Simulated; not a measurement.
Input (PBE/def2-TZVPD):

Input:
```yaml
crystal:
  periodic: [false, false, false]
  atoms:
    - {symbol: Au, position_ang: [0.00000000, 0.00000000, 0.00000000]}
basis:
  gaussian:
    orbitals: def2-TZVPD
hamiltonian:
  xc: {name: PBE}
total_charge: 1
scf: {lower_state_search: full}
```

Output:

```
Functional definition: PBE
integrals: 0.01 GiB planned
344 factors; their error is unknown
mean field: 0.08 GiB planned
mean field evaluation 1: about -3677.4547 eV, gradient 6.6e1 eV
mean field evaluation 2: about -3649.1064 eV, gradient 1.3e2 eV
mean field evaluation 4: about -3684.3009 eV, gradient 1.3e0 eV
mean field evaluation 8: about -3684.3084 eV, gradient 4.8e-3 eV
mean field evaluation 16: about -3675.0161 eV, gradient 2.7e1 eV
mean field evaluation 32: about -3644.5805 eV, gradient 2.6e1 eV
mean field -3684.30836602 eV, -135.3958351372 hartree, gradient 2.7e-6 eV, S^2 0.000000; 2 other end points of the search recorded, 0 dependent functions left out
reference -3684.30838745 eV, -135.3958359247 hartree; 9, 9 occupied and 34, 34 virtual orbitals, 344 factors
Total energy: -3684.30838745 eV, -135.3958359247 hartree
```
